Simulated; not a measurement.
All-electron atom: Bh+ in [Rn] 5f14 6d4 7s1 7p1 (not the ground configuration). All-electron calculation, scalar-relativistic Kohn-Sham, PBE, spin-unpolarised, spherical densities, point nucleus. Program: a radial shooting solver on a logarithmic mesh with Libxc functionals.

Radial electron density D(r) = 4 pi r^2 rho(r):

r (bohr)  D(r) (e/bohr)
0.002772          127.5
0.003817          150.5
0.005299          164.0
0.007297          161.7
0.01005           147.6
0.01395           139.7
0.01921           161.7
0.02646           205.3
0.03673           218.3
0.05058           183.7
0.06965           184.2
0.09669           218.7
0.1332            171.4
0.1834            150.3
0.2545            160.5
0.3505            85.96
0.4866            65.05
0.6701            55.78
0.9229            30.83
1.281             15.59
1.764             6.494
2.43              2.578
3.373             1.012
4.645            0.2928
6.396           0.04827
8.879          0.002796

D(r) has 5 maxima, at r = 0.00593, 0.0334, 0.0967, 0.229, 0.527 bohr, and minima at 0.0133, 0.0594, 0.165, 0.446 bohr, inside which lie 1.79, 10.58, 30.20, 62.93 electrons.

The run behind this took 0.23 s (wall time) on one thread (processor not recorded).
